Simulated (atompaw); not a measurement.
PBE PAW (atompaw) dataset for O (Z = 8), scalar-relativistic all-electron reference.

atompaw 4.2.0.5 was run on this input:

```
O 8
GGA-PBE scalarrelativistic loggrid 1500 logderivrange -4 5 226
2 2 0 0 0 0
2 1 4
0 0 0
c
v
v
2
2.30 1.75 2.30 2.25
y
-1.4
n
y
3.95
n
y
-0.1
n
custom polynom2 7 10 vanderbiltortho sinc
3 0.5 ultrasoft
0.85
2.30
2.30
2.20
2.30
PWSCFOUT
UPFDX 0.0125d0 UPFXMIN -7.d0 UPFZMESH 8.d0
END
```

Command:

```bash
atompaw < O.input > O.log
```

The program printed (summary file):

```
Completed calculations for O (AE)

 Exchange-correlation type: GGA, Perdew-Burke-Ernzerhof

 Radial integration grid is logarithmic
 r0 =   9.4606701E-04 h =   7.5685361E-03   n =      1500 rmax =   8.0000000E+01

 Scalar relativistic calculation

 AEatom converged in  28 iterations
   nz     =   8.00
   delta  =       2.962202216006E-17

 All Electron Orbital energies:
  n  l      occupancy      energy
  1  0      2.0000000E+00 -3.7829545E+01
  2  0      2.0000000E+00 -1.7611442E+00
  2  1      4.0000000E+00 -6.6373865E-01

 Total energy
   Total                    :     -150.00366852631441

 ---
 Completed calculations for O (SC)

 Exchange-correlation type: GGA, Perdew-Burke-Ernzerhof

 Radial integration grid is logarithmic
 r0 =   9.4606701E-04 h =   7.5685361E-03   n =      1500 rmax =   8.0000000E+01

 Scalar relativistic calculation

 SCatom converged in   1 iterations
   nz     =   8.00
   delta  =       8.520253247151E-18

 Valence Electron Orbital energies:
  n  l      occupancy      energy
   2  0      2.0000000E+00 -1.7611442E+00
   2  1      4.0000000E+00 -6.6373865E-01

 Total energy
   Total                    :     -150.00366852752822
   Valence                  :      -41.15661530367223

 PAW parameters:
       lmax =            2
         rc =    2.3153365158118442
        irc =         1032
   rc_shape =    1.7495999165295342
    rc_vloc =    2.3153365158118442
    rc_core =    2.2633364908806954
   Vloc: Non norm-conserving form with l= 3;e=   5.0000E-01
   Projector type: improved polynomial pseudization + Vanderbilt ortho.
   Sinc^2 compensation charge shape zeroed at   1.7496E+00

 Number of basis functions     5
 No.   n  nodes  l      Energy         Cp coeff         Occ
  1    2    1    0   -0.1761144E+01 -0.5823081E+01  0.2000000E+01
  2  999    2    0   -0.1400000E+01 -0.7881565E+00  0.0000000E+00
  3    2    0    1   -0.6637386E+00  0.2847760E+02  0.4000000E+01
  4  999    1    1    0.3950000E+01 -0.2014903E+01  0.0000000E+00
  5  999    0    2   -0.1000000E+00 -0.5621319E+02  0.0000000E+00

 Eigenvalues of overlap operator (in the basis of projectors):
    1        1.76260088E-03
    2        2.64935342E-01
    3        1.53927035E+01
    4        1.90409350E+04
    5        2.34837033E+04

 Orbital leakage outside PAW augmentation regions
   orb  is_core?  %out_of_sphere
   1 0    T           0.00
   2 0    F           3.22
   2 1    F           8.73

 Summary of PAW energies
   Total valence energy     :    -41.15662391297985
   Smooth energy            :      6.26970721123011
   One center               :    -47.42633112420997
   Smooth kinetic           :      6.28327061882529
   Vloc energy              :      1.72175455730083
   Smooth exch-corr         :     -3.06913054064904
   One-center xc            :    -13.48101824977435
```

The run took about 1.1 s on one core of a shared server CPU.
